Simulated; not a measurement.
`C[SiH](N)Cl` + `OC=S` → `C[SiH](Cl)OC=S` + NH₃  (ligand exchange at the Si–N bond)

Isolated molecules relaxed with PBE0-D4/def2-TZVP; ΔE leaves out vibrations. CCSD(T)/CBS adds triple-zeta CCSD(T) − MP2 to the extrapolated MP2 energy (def2 sets, frozen cores). This one scheme is used for every species. One conformer a species, not always the lowest.

```csv
species,HF/CBS(def2) energy (Eh)
`C[SiH](N)Cl`,-844.44476
`OC=S`,-511.48072
`C[SiH](Cl)OC=S`,-1299.71396
NH₃,-56.22485
```

(1) Work out ΔE.

Largest T1 diagnostic among the species: 0.018.

Answers

(1) ΔE = (-1299.71396) + (-56.22485) − (-844.44476) − (-511.48072) = -0.01333 Eh = -8.4 kcal/mol. CCSD(T)/CBS gives -8.1 kcal/mol.

The D4 term adds −1.1 kcal/mol with B3LYP and −0.7 kcal/mol with PBE0; it sums over pairs of atoms, weighted by their polarisabilities, and B3LYP, whose exchange is more repulsive, gets the larger term.

B3LYP here is the variant with VWN-RPA as its local correlation; programs differ in this.

Wall-clock times of runs on species here: PBE0-D4/def2-TZVP vibrational analysis (3 runs), 7.5 to 95 s each. They ran on 2 threads of AMD EPYC 7R13 or Intel Xeon Platinum 8259CL, plus one NVIDIA H100 GPU for one of the runs. Shared hosts and GPUs; development build.
